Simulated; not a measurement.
Intended: CHOS (SMILES O=C=[SH+]), charge +1, singlet, at a GFN2-xTB geometry, CAM-B3LYP/pcseg-1.

The input:
Input:
```yaml
crystal:
  periodic: [false, false, false]
  atoms:
    - {symbol: O, position_ang: [-0.34180530, 0.10102109, -1.68704513]}
    - {symbol: C, position_ang: [-0.13121664, 0.04098022, -0.58326032]}
    - {symbol: S, position_ang: [0.27585043, -0.09473859, 0.97470948]}
    - {symbol: H, position_ang: [-0.89186473, 0.46176743, 1.40057134]}
basis:
  gaussian:
    orbitals: pcseg-1.json
hamiltonian:
  xc: cam_b3lyp
total_charge: 2
```
The basis file holds pcseg-1 in the JSON format of the Basis Set Exchange.

The log (banner, timings and long lists left out):

```
Functional definition: CAM-B3LYP
505 factors; integrals over basis functions are off by at most 1.6e-3 eV
142 factors; integrals over basis functions are off by at most 1.9e-5 eV
mean field evaluation 1: about -13882.4494 eV, gradient 9.6e1 eV
mean field evaluation 2: about -13882.6445 eV, gradient 9.6e1 eV
mean field evaluation 4: about -13901.9722 eV, gradient 3.5e1 eV
mean field evaluation 8: about -13905.0062 eV, gradient 5.7e-1 eV
mean field evaluation 16: about -13905.0239 eV, gradient 1.7e-4 eV
mean field evaluation 32: about -13825.0467 eV, gradient 7.3e1 eV
mean field -13905.02394217 eV, -511.0002047109 hartree, gradient 7.4e-5 eV, S^2 0.750000; 0 other end points of the search recorded, 0 dependent functions left out
reference -13905.02402206 eV, -511.0002076468 hartree; 15, 14 occupied and 36, 37 virtual orbitals, 505 factors
Total energy: -13905.02402206 eV, -511.0002076468 hartree
```

Question: Find the mistake and give the fix.

Answer: The charge was typed as 2. The run ends without an error, but with the wrong result: -511.00021 Eh against -511.70262 Eh for the correct input (440.8 kcal/mol). Signs: <S^2> 0.75 in place of 0.00. Mend: total_charge 1.
```diff
   xc: cam_b3lyp
-total_charge: 2
+total_charge: 1
```
